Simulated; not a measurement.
A made-up structure of CH4B2Cl (charge -1), closed shell:

B1  (-0.241, 1.110, -0.131)
B2  (-0.165, -0.278, -0.425)
C3  (0.426, -0.864, 0.590)
Cl4  (-0.863, -1.140, -2.130)
H5  (-0.712, 1.669, -0.919)
H6  (0.207, 1.665, 0.967)
H7  (0.837, -0.388, 1.584)
H8  (0.511, -1.774, 0.465)
(Å)

It is relaxed with PBE-D4/def2-SVPD and then PBE0-D4/def2-TZVPD. Atoms count as bonded within 1.22 times the sum of their covalent radii (H–H: 0.88 Å). The end point is not checked to be a true minimum.

Task: Does its bonding change? (Judge from chemistry; the calculation decides.)

Result: By the calculation: No: no bond forms or breaks.

Where it ends: The first stage lowers the energy by 3.65 eV in 7 steps. It ends as CH₄B₂Cl ([BH2][B]([CH2])[Cl]), total charge -1:
B1  (-0.319, 1.351, -0.212)
B2  (-0.145, -0.286, -0.385)
C3  (0.486, -1.106, 0.633)
Cl4  (-0.777, -1.131, -1.950)
H5  (-0.826, 2.110, -1.012)
H6  (0.085, 1.895, 0.796)
H7  (0.861, -0.648, 1.548)
H8  (0.635, -2.186, 0.582)
(Å)

Labels in which every atom is bracketed show which atoms are joined, not bond orders.

For scale, one of the runs: PBE0-D4/def2-TZVPD relaxation, 193 basis functions, launched by `dft run in.yaml --threads 2 --pin off --events-out ev --progress --plain --max-ram 4352MiB`. Hardware: 2 CPU threads of an Arm Neoverse V2, shared host. Wall time about 32 s.
